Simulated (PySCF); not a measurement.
C3H9Ge, SMILES C[C](C)[GeH3] (connectivity only; charge and spin as stated), charge +1, multiplicity 1. Atoms are numbered in the order given.

```xyz
13

C     -1.1510     1.7276    -0.3014
C     -0.9162     0.3265    -0.0318
C     -2.0327    -0.5786     0.1307
Ge     0.9736    -0.3513     0.0532
H     -2.1523     1.9694    -0.6902
H     -1.1228     2.1354     0.7435
H     -0.3378     2.2486    -0.8276
H     -3.0052    -0.0974     0.3160
H     -2.0947    -1.0174    -0.8996
H     -1.8384    -1.4405     0.7857
H      0.9503    -1.6236     0.8944
H      1.2602    -0.5953    -1.4342
H      1.7852     0.8100     0.6250
```
Charge +1, spin multiplicity 1.

The structure is a stationary point at PBE0-D3(BJ)/def2-SVP. The spin state was assumed, not searched. The isomer is the one that the SMILES or the coordinates give; other isomers of the formula were not compared.

Computed with PBE/def2-TZVP in PySCF.

ESP charges are fitted to the potential on shells at 1.4 to 2.0 van der Waals radii. Atomic charges (e):

```tsv
atom	Mulliken	IAO	Löwdin	ESP fit	meta-Löwdin
C1	-0.35	-0.43	-0.23	-0.45	-0.34
C2	0.08	0.11	-0.13	(withheld)	0.16
C3	-0.34	-0.43	-0.23	-0.43	-0.34
Ge4	0.07	0.45	0.50	0.24	0.33
H5	0.20	0.20	0.16	(withheld)	0.17
H6	0.23	0.26	0.22	(withheld)	0.23
H7	0.20	0.21	0.17	(withheld)	0.18
H8	0.20	0.20	0.16	(withheld)	0.17
H9	0.23	0.26	0.22	(withheld)	0.22
H10	0.20	0.21	0.17	(withheld)	0.18
H11	0.09	-0.02	-0.01	(withheld)	0.01
H12	0.10	0.00	0.00	(withheld)	0.02
H13	0.10	-0.01	-0.01	(withheld)	0.01
```

### Question
Fill in the missing entries. (An estimate is asked for; the answer gives what the named calculation found.)

### Answer

- C2, ESP fit: 0.34
- H5, ESP fit: 0.21
- H6, ESP fit: 0.23
- H7, ESP fit: 0.19
- H8, ESP fit: 0.20
- H9, ESP fit: 0.22
- H10, ESP fit: 0.19
- H11, ESP fit: 0.02
- H12, ESP fit: 0.03
- H13, ESP fit: 0.02
